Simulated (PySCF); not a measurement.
# Computed structure and properties of Ra(SH)2

System: Ra(SH)2 (singlet); start: displaced along the imaginary mode (C2). Method: PySCF 2.14.0, RKS PBE, Ra CRENBL with ECP78, S def2-SVP, H def2-SVP; non-relativistic Hamiltonian with scalar-relativistic core potentials where named; density fitting; no spin-orbit coupling.

Input of the relaxation:

```python
mol = gto.M(atom='''
Ra    -0.00104     0.00000     0.00000
S     -0.00419    -0.01484     3.03007
H      0.25000     1.30381     3.37343
S     -0.00419     0.01484    -3.03007
H      0.25000    -1.30381    -3.37343''',
    basis={'Ra': 'CRENBL', 'S': 'def2-SVP', 'H': 'def2-SVP'},
    ecp={'Ra': 'CRENBL'},
    charge=0, spin=0)
mf = dft.RKS(mol, xc='PBE')
mf.grids.atom_grid = (50, 194)
mf = mf.density_fit()  # fitting sets: Ra AutoAux, S def2-universal-JKFIT, H def2-universal-JKFIT
mf.conv_tol = 1e-08; mf.max_cycle = 55
mf.kernel(dm0)  # dm0: converged density of the start geometry
# quasi-Newton relaxation in Cartesian coordinates to a largest gradient under 0.00045 Eh/bohr, steps kept in the point group
```

Run from Python with OMP_NUM_THREADS=2; the lines above give its settings. Where DIIS fails, smearing, a level shift and second-order steps follow.
It took 100 s on 2 threads of Intel(R) Xeon(R) 6975P-C (Granite Rapids), with other jobs on the host, from the converged density of the start.

Course of the relaxation:

```json
{"step": "0", "energy above end (eV)": "0.4401", "largest force component within the symmetry (eV/Å)": "0.514"}
{"step": "1", "energy above end (eV)": "0.4260", "largest force component within the symmetry (eV/Å)": "0.107"}
{"step": "2", "energy above end (eV)": "0.4225", "largest force component within the symmetry (eV/Å)": "0.054"}
{"step": "3", "energy above end (eV)": "0.4171", "largest force component within the symmetry (eV/Å)": "0.227"}
{"step": "4", "energy above end (eV)": "0.4116", "largest force component within the symmetry (eV/Å)": "0.357"}
{"step": "5", "energy above end (eV)": "0.3931", "largest force component within the symmetry (eV/Å)": "0.328"}
{"step": "6", "energy above end (eV)": "0.3647", "largest force component within the symmetry (eV/Å)": "0.380"}
{"step": "7", "energy above end (eV)": "0.3240", "largest force component within the symmetry (eV/Å)": "0.396"}
{"step": "41", "energy above end (eV)": "0.0026", "largest force component within the symmetry (eV/Å)": "0.131"}
{"step": "42", "energy above end (eV)": "0.0020", "largest force component within the symmetry (eV/Å)": "0.072"}
{"step": "43", "energy above end (eV)": "0.0014", "largest force component within the symmetry (eV/Å)": "0.025"}
{"step": "44", "energy above end (eV)": "0.0008", "largest force component within the symmetry (eV/Å)": "0.009"}
{"step": "45", "energy above end (eV)": "0.0003", "largest force component within the symmetry (eV/Å)": "0.011"}
{"step": "46", "energy above end (eV)": "0.0000", "largest force component within the symmetry (eV/Å)": "0.005"}
```
(The steps between are left out.)

Relaxed geometry (C2, nearly C2v):

```xyz
5

Ra   -1.7225    0.0000    0.0000
S    -0.0587    0.3722    2.3975
H     1.1652    0.1985    1.8212
S    -0.0587   -0.3722   -2.3975
H     1.1652   -0.1985   -1.8212
```

```tsv
contact	Å
Ra1–S2 (SH)	2.942
Ra1–S4 (SH)	2.942
```

On the finer grid (75, 302):

```json
{
  "HOMO": "-4.85 eV",
  "LUMO": "-2.49 eV",
  "Dipole about the centre of mass": "6.91 D",
  "Set of Mulliken populations of Ra1 outside the core potential": "s 2.24, p 6.16, d 0.76",
  "D3(BJ) dispersion energy (not in the energies)": "-0.101 eV"
}
```

| atom | Mulliken (e) | Löwdin (e) | spin (e) |
| --- | --- | --- | --- |
| Ra1 | 0.84 | 0.45 | 0.00 |
| S2 | -0.50 | -0.22 | 0.00 |
| H3 | 0.08 | 0.00 | 0.00 |
| S4 | -0.50 | -0.22 | 0.00 |
| H5 | 0.08 | 0.00 | 0.00 |

On the grid (50, 194), as all that follows. Harmonic modes: a minimum within the noise of the softest modes; lowest 54 cm⁻¹ (negative: unstable), highest 2609 cm⁻¹, zero-point energy 0.410 eV.

Taking off one SH (charge -1, singlet; the rest: singlet) in vacuum, both parts rigid, costs 7.30 eV; the small basis without counterpoise inflates it. Most of it is the attraction of opposite charges; other ways to part are cheaper, and one spin state was tried for the rest.

Rigid scan of SH along the line from its metal:

(distance to S2 (Å), energy (eV)): (2.64, 0.398), (2.74, 0.158), (2.84, 0.035), (2.94, 0.000), (3.04, 0.029), (3.14, 0.100), (3.34, 0.328), (3.64, 0.753), (4.04, 1.318), (4.54, 1.905)

One start shape was tried, so this needn't be the lowest isomer.
